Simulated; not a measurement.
Spin polarisation of the 7s1 shell in neutral roentgenium. Start: [Rn] 5f14 6d10 7s(up 0.5, down 0.5); electrons of 7s are moved from spin down to spin up, other shells keep equal spins. All-electron calculation, scalar-relativistic Kohn-Sham, LDA (Slater exchange, Perdew-Wang correlation), spin-polarised, spherical densities, finite nucleus; Fermi nuclear charge, rms radius of each element as measured or else 0.836 A^(1/3) + 0.57 fm. Program: a radial shooting solver on a logarithmic mesh with Libxc functionals.

moment (Bohr magnetons),E - E(0) (eV),e(7s up) (eV),e(7s down) (eV),6d down minus up (eV),6p down minus up (eV)
0,0.000,-8.614,-8.614,0.000,0.000
0.25,-0.008,-8.674,-8.550,0.083,0.024
0.5,-0.031,-8.733,-8.484,0.166,0.048
0.75,-0.070,-8.789,-8.416,0.249,0.072
1,-0.124,-8.843,-8.344,0.332,0.096

At moment 1 the spin-polarisation energy is -0.124 eV and the 7s exchange splitting 0.499 eV, that is 0.499 eV per Bohr magneton; E = -I m^2/4 would give I = 0.497 eV.

Timing: 5 timed runs behind this needed 0.44 to 0.47 s of wall time each (median 0.45 s), on one thread (processor not recorded).
